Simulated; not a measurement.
Species: Ra45+. Configuration: [Kr] 4d7.

Method: Dirac Kohn-Sham, PBE, spin-unpolarised, spherical densities, finite nucleus; open shells fill j = l - 1/2 first; Fermi nuclear charge, rms radius 5.7211 fm; computed with a radial shooting solver on a logarithmic mesh with Libxc functionals.

Energy parts (eV):
| part | energy |
|---|---|
| total | -645033.86 |
| kinetic | 778875.64 |
| electron-nucleus | -1556708.15 |
| Hartree | 142464.25 |
| exchange-correlation | -9665.60 |

Orbitals (lengths in bohr, moments of r in powers of bohr; r(90%) holds 90 % of the orbital's charge):
orbital,occ.,eigenvalue (eV),r(90%),small-component weight
1s1/2,2,-106003.0,0.0269,1.15e-01
2s1/2,2,-21181.54,0.0953,2.68e-02
2p1/2,2,-20486.73,0.0829,2.70e-02
2p3/2,4,-17411.59,0.0957,2.32e-02
3s1/2,2,-6794.660,0.230,9.30e-03
3p1/2,2,-6482.047,0.221,9.24e-03
3p3/2,4,-5768.077,0.244,8.18e-03
3d3/2,4,-5267.856,0.219,8.02e-03
3d5/2,6,-5119.272,0.225,7.75e-03
4s1/2,2,-3003.442,0.454,3.90e-03
4p1/2,2,-2864.382,0.453,3.82e-03
4p3/2,4,-2641.360,0.488,3.47e-03
4d3/2,4,-2422.303,0.482,3.31e-03
4d5/2,3,-2376.533,0.491,3.22e-03
5s1/2,0,-1675.763,0.775,2.00e-03
5p1/2,0,-1609.744,0.783,1.95e-03
5p3/2,0,-1517.400,0.829,1.82e-03

The highest occupied level is 4d5/2 at -2376.5 eV. The density falls to 0.001 e/bohr^3 at r = 0.93 bohr.

The run behind this needed 0.15 s on one thread (processor not recorded).
